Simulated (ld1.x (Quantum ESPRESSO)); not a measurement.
**Pseudopotential generation for uranium: ultrasoft, LDA (PZ), scalar-relativistic.**

The input file (ld1.x (Quantum ESPRESSO) 7.5):

```
&input
   title='U', zed=92., rel=1, dft='PZ', iswitch=3,
   config='[Rn] 5f3 6d1.5 7s1.5 7p0',
   nld=4, rlderiv=3.50, eminld=-6.0, emaxld=5.0, deld=0.02
 /
 &inputp
   pseudotype=3, tm=.true., lloc=-2, rcloc=3.10,
   nlcc=.false.,
   which_augfun='PSQ', rmatch_augfun_nc=.true.,
   file_pseudopw='U.UPF', file_wfcaegen='ae.wfc', file_wfcncgen='nc.wfc', file_beta='beta', file_chi='chi', file_wfcusgen='us.wfc'
 /
8
6S  1  0   2.00   0.00  2.10  2.75  0.0
7S  2  0   1.50   0.00  2.10  2.75  0.0
6P  2  1   6.00   0.00  3.05  3.20  0.0
7P  3  1   0.00   0.00  3.05  3.20  0.0
6D  3  2   1.50   0.00  1.85  2.45  0.0
6D  3  2   0.00   0.25  1.85  2.45  0.0
5F  4  3   3.00   0.00  1.75  1.85  0.0
5F  4  3   0.00   3.40  1.75  1.85  0.0
 &test
   configts(1)='5f3 6s2 6p6 6d1.5 7s1.5 7p0'
 /
```

Command:

```bash
ld1.x < U.in > U.out
```

Resulting log (shortened: banner, matrices, multipoles, cross overlaps and the repeated all-electron block are left out):

```
Program LD1 v.7.5
     --------------------------- All-electron run ----------------------------

     U
     scalar relativistic calculation

     atomic number is 92.00
     dft =PZ   lsd =0 sic =0 latt =0  beta=0.20 tr2=1.0E-14
     Exchange-correlation= PZ
                           (   1   1   0   0   0   0   0)
     mesh =1291 r(mesh) =  99.80432 a.u. xmin = -7.00 dx = 0.01250
     1 Ry =  13.60569312 eV, c = 137.03599908

     n l     nl                  e(Ry)          e(Ha)          e(eV)
     1 0     1S 1( 2.00)     -8527.6236     -4263.8118   -116024.2297
     2 0     2S 1( 2.00)     -1594.5130      -797.2565    -21694.4543
     2 1     2P 1( 6.00)     -1324.3060      -662.1530    -18018.1012
     3 0     3S 1( 2.00)      -402.5378      -201.2689     -5476.8053
     3 1     3P 1( 6.00)      -327.5810      -163.7905     -4456.9665
     4 0     4S 1( 2.00)      -102.4931       -51.2465     -1394.4891
     4 1     4P 1( 6.00)       -78.0177       -39.0089     -1061.4851
     3 2     3D 1(10.00)      -262.6886      -131.3443     -3574.0601
     5 0     5S 1( 2.00)       -22.7826       -11.3913      -309.9725
     5 1     5P 1( 6.00)       -15.1959        -7.5980      -206.7509
     4 2     4D 1(10.00)       -53.4507       -26.7253      -727.2333
     6 0     6S 1( 2.00)        -3.5016        -1.7508       -47.6420
     5 2     5D 1(10.00)        -7.2453        -3.6226       -98.5770
     4 3     4F 1(14.00)       -27.3913       -13.6957      -372.6780
     6 1     6P 1( 6.00)        -1.6874        -0.8437       -22.9577
     5 3     5F 1( 3.00)        -0.2257        -0.1128        -3.0703
     6 2     6D 1( 1.50)        -0.1644        -0.0822        -2.2365
     7 0     7S 1( 1.50)        -0.3121        -0.1561        -4.2464
     7 1     7P 1( 0.00)        -0.0857        -0.0428        -1.1655

     final scf error:  3.8E-15 reached in  29 iterations

     Etot =  -55930.149385 Ry,  -27965.074693 Ha, -760968.448859 eV

     Ekin =   65848.435363 Ry,   32924.217682 Ha,  895913.604182 eV
     Encl = -141686.851575 Ry,  -70843.425788 Ha,-1927747.822095 eV
     Eh   =   20824.356097 Ry,   10412.178049 Ha,  283329.798541 eV
     Exc  =    -916.089270 Ry,    -458.044635 Ha,  -12464.029486 eV

     normalization and overlap integrals

     s(1S/1S) =  1.000000  <r> =   0.0136  <r2> =    0.0003  r(max) =   0.0082
     s(2S/2S) =  1.000000  <r> =   0.0573  <r2> =    0.0039  r(max) =   0.0481
     s(2P/2P) =  1.000000  <r> =   0.0534  <r2> =    0.0035  r(max) =   0.0414
     s(3S/3S) =  1.000000  <r> =   0.1479  <r2> =    0.0250  r(max) =   0.1375
     s(3P/3P) =  1.000000  <r> =   0.1522  <r2> =    0.0269  r(max) =   0.1392
     s(4S/4S) =  1.000000  <r> =   0.3203  <r2> =    0.1157  r(max) =   0.3060
     s(4P/4P) =  1.000000  <r> =   0.3452  <r2> =    0.1353  r(max) =   0.3257
     s(3D/3D) =  1.000000  <r> =   0.1384  <r2> =    0.0224  r(max) =   0.1140
     s(5S/5S) =  1.000000  <r> =   0.6664  <r2> =    0.4964  r(max) =   0.6317
     s(5P/5P) =  1.000000  <r> =   0.7511  <r2> =    0.6331  r(max) =   0.7070
     s(4D/4D) =  1.000000  <r> =   0.3582  <r2> =    0.1476  r(max) =   0.3298
     s(6S/6S) =  1.000000  <r> =   1.4695  <r2> =    2.4128  r(max) =   1.3542
     s(5D/5D) =  1.000000  <r> =   0.8833  <r2> =    0.8863  r(max) =   0.8011
     s(4F/4F) =  1.000000  <r> =   0.3547  <r2> =    0.1473  r(max) =   0.2839
     s(6P/6P) =  1.000000  <r> =   1.8237  <r2> =    3.7492  r(max) =   1.6132
     s(5F/5F) =  1.000000  <r> =   1.5085  <r2> =    2.9114  r(max) =   1.0679
     s(6D/6D) =  1.000000  <r> =   3.3410  <r2> =   13.4728  r(max) =   2.4369
     s(7S/7S) =  1.000000  <r> =   4.0724  <r2> =   18.7680  r(max) =   3.4581
     s(7P/7P) =  1.000000  <r> =   6.0954  <r2> =   42.6289  r(max) =   5.0315

     ------------------------ End of All-electron run ------------------------

     --------------------- Generating US pseudopotential ---------------------

      Generating local potential from pseudized AE potential:
      Matching radius rcloc =   3.1000
      Enforcing V''(0)=0 (lloc=-2)

      Local pseudo, rcloc= 3.090 Estimated cut-off energy=     3.42 Ry
      Wfc-us  6S rcutus= 2.727  Estimated cut-off energy=     7.80 Ry
      Wfc-us  7S rcutus= 2.727  Estimated cut-off energy=    15.82 Ry
      Wfc-us  6P rcutus= 3.168  Estimated cut-off energy=     8.72 Ry
      Wfc-us  7P rcutus= 3.168  Estimated cut-off energy=    16.26 Ry
      Wfc-us  6D rcutus= 2.468  Estimated cut-off energy=    18.22 Ry
      Wfc-us  6D rcutus= 2.468  Estimated cut-off energy=    18.99 Ry
      Wfc-us  5F rcutus= 1.828  Estimated cut-off energy=    47.30 Ry
      Wfc-us  5F rcutus= 1.828  Estimated cut-off energy=    40.29 Ry

     Q pseudized with Bessel functions
     Expected ecutrho=     196.0384 due to l1=  3   l2=  3

     ------------------- End of pseudopotential generation -------------------

     Computing logarithmic derivative in   3.47982
     Computing logarithmic derivative in   3.47982
     Computing the partial wave expansion
     R is outside the sphere for l=    0 j= 0.00
     R is outside the sphere for l=    0 j= 0.00
     R is outside the sphere for l=    1 j= 0.00
     R is outside the sphere for l=    1 j= 0.00
     R is outside the sphere for l=    2 j= 0.00
     R is outside the sphere for l=    2 j= 0.00
     R is outside the sphere for l=    3 j= 0.00
     R is outside the sphere for l=    3 j= 0.00

     ---------------------- Testing the pseudopotential ----------------------

     U
     scalar relativistic calculation

     atomic number is 92.00   valence charge is 14.00
     dft =PZ   lsd =0 sic =0 latt =0  beta=0.20 tr2=1.0E-14
     mesh =1291 r(mesh) =  99.80432 xmin = -7.00 dx = 0.01250

     n l     nl             e AE (Ry)        e PS (Ry)    De AE-PS (Ry)
     4 3     5F   1( 3.00)       -0.22566       -0.22563       -0.00003
     1 0     6S   1( 2.00)       -3.50162       -3.50160       -0.00002
     2 1     6P   1( 6.00)       -1.68736       -1.68734       -0.00002
     3 2     6D   1( 1.50)       -0.16438       -0.16437       -0.00001
     2 0     7S   1( 1.50)       -0.31210       -0.31210       -0.00000
     3 1     7P   1( 0.00)       -0.08566       -0.08566        0.00000

     eps = 8.3E-17  iter =  6

     Etot =  -55930.149385 Ry,  -27965.074693 Ha, -760968.448859 eV
     Etotps =  -105.399809 Ry,     -52.699904 Ha,   -1434.037451 eV

     Ekin =      29.445273 Ry,      14.722636 Ha,     400.623345 eV
     Encl =    -191.518419 Ry,     -95.759209 Ha,   -2605.740834 eV
     Ehrt =      90.622056 Ry,      45.311028 Ha,    1232.975880 eV
     Ecxc =     -12.124902 Ry,      -6.062451 Ha,    -164.967691 eV
     Epseu=     -21.823817 Ry,     -10.911908 Ha,    -296.928151 eV

     ---------------------- End of pseudopotential test ----------------------
```

Generation and configuration tests took about 2.8 s on one core of a shared server CPU.

Transferability test of the new file with ld1.x, input:

```
&input
   title='U', zed=92., rel=1, dft='PZ', iswitch=2,
   config='[Rn] 5f3 6d1.5 7s1.5 7p0'
 /
 &test
   file_pseudo='U.UPF', nconf=10,
   configts(1)='5f3 6s2 6p6 6d1.5 7s1.5 7p0',
   configts(2)='5f3 6s2 6p6 6d1 7s2 7p0',
   configts(3)='5f3 6s2 6p6 6d1 7s1 7p0',
   configts(4)='5f3 6s2 6p6 6d1 7s0 7p0',
   configts(5)='5f4 6s2 6p6 6d0 7s2 7p0',
   configts(6)='5f4 6s2 6p6 6d1 7s0 7p0',
   configts(7)='5f2 6s2 6p6 6d2 7s1 7p0',
   configts(8)='5f2 6s2 6p6 6d2 7s2 7p0',
   configts(9)='5f3 6s2 6p6 6d1.5 7s1.5 7p0', lsdts(9)=1,
   configts(10)='5f3 6s2 6p6 6d1 7s2 7p0', lsdts(10)=1
 /
```

```bash
ld1.x < U.test.in > U.test.out
```

Pseudopotential blocks of its output, shortened (energy terms left out):

```
     ---------------------- Testing the pseudopotential ----------------------

     n l     nl             e AE (Ry)        e PS (Ry)    De AE-PS (Ry)
     4 3     5F   1( 3.00)       -0.22566       -0.22563       -0.00003
     1 0     6S   1( 2.00)       -3.50162       -3.50160       -0.00002
     2 1     6P   1( 6.00)       -1.68736       -1.68734       -0.00002
     3 2     6D   1( 1.50)       -0.16438       -0.16437       -0.00001
     2 0     7S   1( 1.50)       -0.31210       -0.31210       -0.00000
     3 1     7P   1( 0.00)       -0.08566       -0.08566        0.00000

     eps = 8.4E-17  iter =  6

     Etot =  -55930.149385 Ry,  -27965.074693 Ha, -760968.448860 eV
     Etotps =  -105.399809 Ry,     -52.699904 Ha,   -1434.037451 eV

     ---------------------- End of pseudopotential test ----------------------

          ---------------------- Testing the pseudopotential ----------------------

     n l     nl             e AE (Ry)        e PS (Ry)    De AE-PS (Ry)
     4 3     5F   1( 3.00)       -0.25611       -0.25635        0.00023
     1 0     6S   1( 2.00)       -3.53419       -3.53458        0.00040
     2 1     6P   1( 6.00)       -1.71753       -1.71761        0.00008
     3 2     6D   1( 1.00)       -0.18188       -0.18185       -0.00004
     2 0     7S   1( 2.00)       -0.32366       -0.32363       -0.00003
     3 1     7P   1( 0.00)       -0.09002       -0.09027        0.00025

     eps = 1.4E-15  iter =  9

     Etot =  -55930.221712 Ry,  -27965.110856 Ha, -760969.432908 eV
     Etotps =  -105.472224 Ry,     -52.736112 Ha,   -1435.022719 eV
     dEtot_ae =      -0.072326 Ry
     dEtot_ps =      -0.072416 Ry,   Delta E=       0.000090 Ry

     ---------------------- End of pseudopotential test ----------------------

          ---------------------- Testing the pseudopotential ----------------------

     n l     nl             e AE (Ry)        e PS (Ry)    De AE-PS (Ry)
     4 3     5F   1( 3.00)       -0.70487       -0.70655        0.00169
     1 0     6S   1( 2.00)       -3.98599       -3.98699        0.00100
     2 1     6P   1( 6.00)       -2.16804       -2.16823        0.00019
     3 2     6D   1( 1.00)       -0.59521       -0.59510       -0.00011
     2 0     7S   1( 1.00)       -0.70344       -0.70339       -0.00004
     3 1     7P   1( 0.00)       -0.40347       -0.40372        0.00025

     eps = 9.2E-16  iter = 14

     Etot =  -55929.712268 Ry,  -27964.856134 Ha, -760962.501572 eV
     Etotps =  -104.962535 Ry,     -52.481267 Ha,   -1428.088037 eV
     dEtot_ae =       0.437118 Ry
     dEtot_ps =       0.437274 Ry,   Delta E=      -0.000156 Ry

     ---------------------- End of pseudopotential test ----------------------

          ---------------------- Testing the pseudopotential ----------------------

     n l     nl             e AE (Ry)        e PS (Ry)    De AE-PS (Ry)
     4 3     5F   1( 3.00)       -1.21828       -1.22459        0.00631  !
     1 0     6S   1( 2.00)       -4.50409       -4.50751        0.00342
     2 1     6P   1( 6.00)       -2.68168       -2.68347        0.00179
     3 2     6D   1( 1.00)       -1.05927       -1.05937        0.00010
     2 0     7S   1( 0.00)       -1.11455       -1.11470        0.00015
     3 1     7P   1( 0.00)       -0.74719       -0.74584       -0.00135

     eps = 5.3E-15  iter = 17

     Etot =  -55928.804880 Ry,  -27964.402440 Ha, -760950.155939 eV
     Etotps =  -104.054681 Ry,     -52.027341 Ha,   -1415.736060 eV
     dEtot_ae =       1.344505 Ry
     dEtot_ps =       1.345127 Ry,   Delta E=      -0.000623 Ry

     ---------------------- End of pseudopotential test ----------------------
```

The test run then stopped with an error in chargeps: “negative rho”.
